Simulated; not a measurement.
Nudged elastic band run: F$_{2}$GeH$_{6}$Si

Input file:

```yaml
crystal:
  periodic: [false, false, false]
  atoms:
    - { symbol: Ge, position_ang: [0.695846, -0.097514, -0.097284] }
    - { symbol: H, position_ang: [1.15969, 0.479122, 1.256419] }
    - { symbol: F, position_ang: [1.892338, 0.328726, -1.298197] }
    - { symbol: F, position_ang: [-0.750463, 0.772455, -0.584025] }
    - { symbol: H, position_ang: [0.407561, -1.606837, -0.234133] }
    - { symbol: Si, position_ang: [-3.122194, 0.062091, 1.378149] }
    - { symbol: H, position_ang: [-3.495452, -0.406367, 0.002855] }
    - { symbol: H, position_ang: [-4.205105, -0.325155, 2.347938] }
    - { symbol: H, position_ang: [-2.938564, 1.550351, 1.403503] }
    - { symbol: H, position_ang: [-1.845559, -0.611672, 1.811175] }
basis:
  gaussian: { orbitals: def2-SVP }
hamiltonian:
  xc: pbe
neb:
  order_check: false
  images: 5
  f_tol: 0.05
  max_iterations: 60
  final_atoms:
    - { symbol: Ge, position_ang: [-0.59967444, -0.36613177, -0.61542545] }
    - { symbol: H, position_ang: [0.16430686, 0.57278233, 2.63413738] }
    - { symbol: F, position_ang: [0.7857708, -0.09198688, 0.44357004] }
    - { symbol: F, position_ang: [-0.48588669, 0.91954447, -1.80879967] }
    - { symbol: H, position_ang: [-0.30259685, -1.69084934, -1.36950476] }
    - { symbol: Si, position_ang: [-2.6028826, -0.0350416, 0.66294217] }
    - { symbol: H, position_ang: [-3.77891282, -0.28259934, -0.23878718] }
    - { symbol: H, position_ang: [-2.61351606, -1.01290487, 1.80207384] }
    - { symbol: H, position_ang: [-2.61406786, 1.37729489, 1.16617894] }
    - { symbol: H, position_ang: [-0.15444234, 0.75509211, 3.31001468] }
  initial_path:
    images:
      - { positions_ang: [[0.695846, -0.097514, -0.097284], [1.15969, 0.479122, 1.256419], [1.892338, 0.328726, -1.298197], [-0.750463, 0.772455, -0.584025], [0.407561, -1.606837, -0.234133], [-3.122194, 0.062091, 1.378149], [-3.495452, -0.406367, 0.002855], [-4.205105, -0.325155, 2.347938], [-2.938564, 1.550351, 1.403503], [-1.845559, -0.611672, 1.811175]] }
      - { positions_ang: [[0.46121251, -0.06871497, -0.07011656], [0.77850987, 0.30930873, 1.4656017], [1.78446903, 0.20989921, -1.06396904], [-0.76259914, 0.97375819, -0.57311988], [0.01755525, -1.49130433, -0.33444311], [-2.90606514, 0.04916563, 1.19846283], [-3.426227, -0.5595063, 0.0069919], [-3.64166283, -0.35925231, 2.30767222], [-2.95913571, 1.49438114, 1.18690896], [-1.54795884, -0.41253501, 1.86241099]] }
      - { positions_ang: [[0.22657903, -0.03991593, -0.04294913], [0.39732974, 0.13949547, 1.6747844], [1.67660006, 0.09107243, -0.82974108], [-0.77473528, 1.17506138, -0.56221476], [-0.3724505, -1.37577166, -0.43475322], [-2.68993628, 0.03624027, 1.01877665], [-3.35700201, -0.71264559, 0.0111288], [-3.07822066, -0.39334961, 2.26740643], [-2.97970742, 1.43841129, 0.97031492], [-1.25035868, -0.21339803, 1.91364698]] }
      - { positions_ang: [[-0.00805446, -0.0111169, -0.01578169], [0.01614961, -0.0303178, 1.8839671], [1.56873109, -0.02775436, -0.59551312], [-0.78687141, 1.37636457, -0.55130964], [-0.76245624, -1.260239, -0.53506334], [-2.47380742, 0.0233149, 0.83909048], [-3.28777701, -0.86578489, 0.0152657], [-2.51477849, -0.42744692, 2.22714065], [-3.00027913, 1.38244143, 0.75372089], [-0.95275852, -0.01426104, 1.96488297]] }
      - { positions_ang: [[-0.20526112, -0.12945519, -0.21566295], [0.06553536, 0.17071558, 2.13402386], [1.30774432, -0.0491652, -0.24915207], [-0.68654317, 1.22409121, -0.97047298], [-0.60916978, -1.40377578, -0.81321048], [-2.51683248, 0.00386273, 0.78037438], [-3.45148895, -0.67138971, -0.06941859], [-2.54769101, -0.62259957, 2.08545171], [-2.87154204, 1.38072592, 0.8912069], [-0.68665313, 0.24219001, 2.41326021]] }
      - { positions_ang: [[-0.40246778, -0.24779348, -0.4155442], [0.11492111, 0.37174895, 2.38408062], [1.04675756, -0.07057604, 0.09720898], [-0.58621493, 1.07181784, -1.38963632], [-0.45588331, -1.54731256, -1.09135762], [-2.55985754, -0.01558943, 0.72165828], [-3.61520089, -0.47699453, -0.15410289], [-2.58060354, -0.81775222, 1.94376278], [-2.74280495, 1.3790104, 1.02869292], [-0.42054773, 0.49864106, 2.86163745]] }
      - { positions_ang: [[-0.59967444, -0.36613177, -0.61542545], [0.16430686, 0.57278233, 2.63413738], [0.7857708, -0.09198688, 0.44357004], [-0.48588669, 0.91954447, -1.80879967], [-0.30259685, -1.69084934, -1.36950476], [-2.6028826, -0.0350416, 0.66294217], [-3.77891282, -0.28259934, -0.23878718], [-2.61351606, -1.01290487, 1.80207384], [-2.61406786, 1.37729489, 1.16617894], [-0.15444234, 0.75509211, 3.31001468]] }
```

Command:

```bash
$ dft run input.yaml --threads 4 --pin off --max-ram 5120MiB --backend cpu --events-out ev --progress --plain --runs-dir out
```

Output, in part (warnings, iteration lines, the closing report on the highest movable image, with atoms numbered from 0):

```
NEB end point (image 0): max|allowed force component| = 1.186e-2 eV/Å (the criterion of neb.relax_end_points is 1.000e-2)
NEB end point (image 6): max|allowed force component| = 1.467e-2 eV/Å (the criterion of neb.relax_end_points is 1.000e-2)
NEB iter   1: max|band force component| = 1.278e1 eV/Å  barrier→ = 4.9801 eV  barrier← = 4.9336 eV  Δτ_max = 0.2000 Å  (196 SCF iters)
NEB iter   2: max|band force component| = 5.444e0 eV/Å  barrier→ = 3.7222 eV  barrier← = 3.6757 eV  Δτ_max = 0.2000 Å  (165 SCF iters)
NEB iter   3: max|band force component| = 2.134e0 eV/Å  barrier→ = 2.9817 eV  barrier← = 2.9353 eV  Δτ_max = 0.2000 Å  (149 SCF iters)
NEB iter   4: max|band force component| = 7.926e-1 eV/Å  barrier→ = 2.8995 eV  barrier← = 2.8531 eV  Δτ_max = 0.2000 Å  (149 SCF iters)
NEB iter   5: max|band force component| = 2.346e-1 eV/Å  barrier→ = 2.8221 eV  barrier← = 2.7757 eV  CI = image 3  Δτ_max = 0.1991 Å  (147 SCF iters)
NEB iter   6: max|band force component| = 3.339e-1 eV/Å  barrier→ = 2.7753 eV  barrier← = 2.7288 eV  CI = image 3  Δτ_max = 0.1007 Å  (141 SCF iters)
NEB iter   7: max|band force component| = 3.627e-1 eV/Å  barrier→ = 2.7539 eV  barrier← = 2.7074 eV  CI = image 3  Δτ_max = 0.1010 Å  (139 SCF iters)
NEB iter   8: max|band force component| = 2.282e-1 eV/Å  barrier→ = 2.7358 eV  barrier← = 2.6894 eV  CI = image 3  Δτ_max = 0.2000 Å  (141 SCF iters)
NEB iter   9: max|band force component| = 2.165e-1 eV/Å  barrier→ = 2.7161 eV  barrier← = 2.6697 eV  CI = image 3  Δτ_max = 0.2000 Å  (141 SCF iters)
NEB iter  10: max|band force component| = 2.400e-1 eV/Å  barrier→ = 2.7093 eV  barrier← = 2.6629 eV  CI = image 3  Δτ_max = 0.0870 Å  (139 SCF iters)
NEB iter  11: max|band force component| = 1.776e-1 eV/Å  barrier→ = 2.7048 eV  barrier← = 2.6583 eV  CI = image 3  Δτ_max = 0.0609 Å  (141 SCF iters)
NEB iter  12: max|band force component| = 8.330e-2 eV/Å  barrier→ = 2.7022 eV  barrier← = 2.6558 eV  CI = image 3  Δτ_max = 0.0507 Å  (141 SCF iters)
NEB iter  13: max|band force component| = 5.875e-2 eV/Å  barrier→ = 2.7009 eV  barrier← = 2.6545 eV  CI = image 3  Δτ_max = 0.0364 Å  (144 SCF iters)
NEB iter  14: max|band force component| = 4.300e-2 eV/Å  barrier→ = 2.6999 eV  barrier← = 2.6535 eV  CI = image 3  Δτ_max = 0.0000 Å  (274 SCF iters)
Total energy: -69893.63314100 eV, -2568.5436423258 hartree
Atom 0 at    -0.149280    -0.151365     0.012291 Å, force     0.003813     0.010455    -0.005528 eV/Å
Atom 1 at     0.349778    -0.641964     1.651685 Å, force    -0.002793    -0.007142    -0.009528 eV/Å
Atom 2 at     1.235251     0.925379     0.035355 Å, force     0.004631     0.008850     0.003063 eV/Å
Atom 3 at    -1.029651     0.832079    -1.207325 Å, force     0.005049    -0.011533     0.014796 eV/Å
Atom 4 at    -0.044376    -1.572718    -0.552038 Å, force    -0.004084    -0.005743    -0.009333 eV/Å
Atom 5 at    -2.595432     0.194222     1.047192 Å, force     0.007666     0.005682     0.002991 eV/Å
Atom 6 at    -3.421486    -0.465366    -0.016249 Å, force    -0.004229    -0.009192    -0.002780 eV/Å
Atom 7 at    -2.969550    -0.385963     2.391035 Å, force    -0.005725     0.002023     0.006221 eV/Å
Atom 8 at    -2.778032     1.681269     1.076230 Å, force     0.000334     0.000411    -0.004879 eV/Å
Atom 9 at    -0.799125    -0.270374     1.548224 Å, force    -0.004659     0.006191     0.004979 eV/Å
Dipole moment:    -0.263487    -0.425214     0.274264 e Å
```

The run converged. Neighbouring images differ by up to 2.5 eV, so the band resolves the path poorly. A vibrational analysis at the climbing image gives one clearly imaginary mode, 1390i cm⁻¹: a first-order saddle point. The orbitals stay closed-shell, which can raise the energy where a bond breaks towards radicals; this wasn't checked here.

Final band (atoms are numbered from 1 in the order of the input):

```
image  path coordinate (Å)  energy (kJ/mol)  Ge1–H2 (Å)  Si6–H10 (Å)  Ge1–Si6 (Å)
    0                 0.00              0.0        1.54         1.51         4.10
    1                 1.14              4.5        1.54         1.51         3.82
    2                 2.29             62.2        1.55         1.51         3.28
    3                 3.43            260.5        1.78         1.92         2.68
    4                 5.02             19.3        2.69         2.97         2.41
    5                 6.61              6.1        3.36         3.88         2.40
    6                 8.20              4.5        3.47         3.69         2.40
```

The run took 78 s on 4 threads of Arm Neoverse V1, with other jobs on the host, peak memory 0.16 GiB.
